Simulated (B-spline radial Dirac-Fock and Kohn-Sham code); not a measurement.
# EELS cross sections of the Mt M2 (3p1/2) edge

System: the free meitnerium atom, [Rn] 5f14 6d7 7s2 (predicted ground configuration). These are calculated numbers from a radial finite-basis atomic code; the model is the first Born approximation with generalised oscillator strengths from a Dirac-Hartree-Slater potential (longitudinal and transverse terms; continuum final states only, so no white lines or fine structure). The edge is taken at 9111.4 eV (orbital energy of the model).

The run's input, task.json:

```json
{"items": [{
  "Z": 109,
  "q": 0,
  "cfg": [[1, 0, 2], [2, 0, 2], [2, 1, 6], [3, 0, 2], [3, 1, 6], [3, 2, 10], [4, 0, 2], [4, 1, 6], [4, 2, 10], [4, 3, 14], [5, 0, 2], [5, 1, 6], [5, 2, 10], [5, 3, 14], [6, 0, 2], [6, 1, 6], [6, 2, 7], [7, 0, 2]],
  "A": 277,
  "rrms": 6.0196,
  "do": "eels",
  "beams": [[60, 50], [60, 100], [80, 5], [80, 20], [80, 100], [120, 10], [120, 20], [120, 100], [200, 5], [200, 20], [200, 50], [200, 100], [300, 10], [300, 100]]
}]}
```

Run with: `python xray2_run.py task.json out`

Partial cross sections σ(β, Δ) in barn, integrated over a window Δ above the edge and up to the collection semi-angle β, for parallel illumination:

| E₀ (kV) | β (mrad) | Δ = 25 eV | Δ = 50 eV | Δ = 100 eV | Δ = 200 eV | Δ = 300 eV |
| --- | --- | --- | --- | --- | --- | --- |
| 60 | 50 | 0.0645 | 0.149 | 0.320 | 0.657 | 0.980 |
| 60 | 100 | 0.190 | 0.448 | 0.983 | 2.04 | 3.05 |
| 80 | 5 | 0.00106 | 0.00237 | 0.00502 | 0.0102 | 0.0151 |
| 80 | 20 | 0.0162 | 0.0365 | 0.0775 | 0.157 | 0.234 |
| 80 | 100 | 0.218 | 0.512 | 1.12 | 2.32 | 3.48 |
| 120 | 10 | 0.00674 | 0.0149 | 0.0312 | 0.0630 | 0.0935 |
| 120 | 20 | 0.0254 | 0.0563 | 0.118 | 0.239 | 0.355 |
| 120 | 100 | 0.244 | 0.575 | 1.26 | 2.62 | 3.93 |
| 200 | 5 | 0.00316 | 0.00689 | 0.0143 | 0.0287 | 0.0425 |
| 200 | 20 | 0.0437 | 0.0961 | 0.200 | 0.404 | 0.600 |
| 200 | 50 | 0.148 | 0.335 | 0.715 | 1.46 | 2.18 |
| 200 | 100 | ? | ? | ? | ? | ? |
| 300 | 10 | 0.0211 | 0.0459 | 0.0950 | 0.191 | 0.282 |
| 300 | 100 | 0.270 | 0.647 | 1.44 | 3.02 | 4.56 |

Question: Give the row for 200 kV and 100 mrad.

Answer: 0.261 b for 25 eV, 0.620 b for 50 eV, 1.37 b for 100 eV, 2.86 b for 200 eV, 4.31 b for 300 eV.
